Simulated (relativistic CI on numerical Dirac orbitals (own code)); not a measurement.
## What each ingredient does to the levels of Rf62+

Base calculation: Dirac-Coulomb-Breit CI, separate exchange-only KLI orbitals for each configuration, model QED (radiative potential, 1s self-energy scaled to tabulated hydrogen-like ionisation energies), unscaled Slater integrals.

Configurations in the expansion (outside the closed core [Ar] 3d10): 4s²4p⁶4d⁶, 4s²4p⁶4d⁵4f, 4s²4p⁵4d⁷, 4s²4p⁴4d⁸, 4s4p⁶4d⁷, 4s4p⁶4d⁶4f, 4p⁶4d⁸, 4s²4p⁶4d⁵5s, 4s4p⁵4d⁸, 4s²4p⁶4d⁵5d, 4s²4p⁴4d⁷5s, 4s²4p⁶4d⁴5s², 4s²4p⁶4d⁵6s, 4s4p⁶4d⁶5s, 4p⁶4d⁷5s, 4s4p⁶4d⁵5s². Levels of other configurations are missing.

The lowest level and the first level of each name with at least 55 % of one term (blank where a level has no safe partner in the second run):

```tsv
Level	Base (eV)	Shift (eV)
4s²4p⁶4d⁶ ³F4	0.000	0.000
4s²4p⁶4d⁶ ³P0	17.491	+1.328
4s²4p⁶4d⁶ ³G5	108.083	-0.642
4s²4p⁶4d⁶ ³H6	108.564	-0.878
4s²4p⁶4d⁶ ³P1	122.292	+0.498
4s²4p⁶4d⁶ ³F3	123.361	+0.362
4s²4p⁶4d⁶ ⁵D2	206.971	-0.339
4s²4p⁶4d⁶ ⁵D0	208.355	-0.203
4s²4p⁶4d⁶ ³H5	214.493	-0.795
4s²4p⁶4d⁶ ¹I6	217.084	-0.999
4s²4p⁶4d⁶ ¹S0	254.331	+1.444
4s²4p⁵4d⁷ ³P°0	392.701	-0.098
```

At this charge energies of transitions that change n are usually good to better than 1 %, and those within a shell (Δn = 0) to a few per cent.

(1) One thing was changed in a second run, which moved the levels as shown. Which?
A. Breit term removed
B. only the first 3 configurations
C. QED terms removed

## Answers

(1) B. Only the first 3 configurations. With fewer configurations the levels that remain lose their mixing partners.

LS names give the leading component of a level, which can be under half, so a name can repeat, a term be missing and a line seem to break the LS rules.

Cost: of two timed runs behind this, the shorter needed 0.64 s of wall time and the longer 3 s, on one thread (processor not recorded).
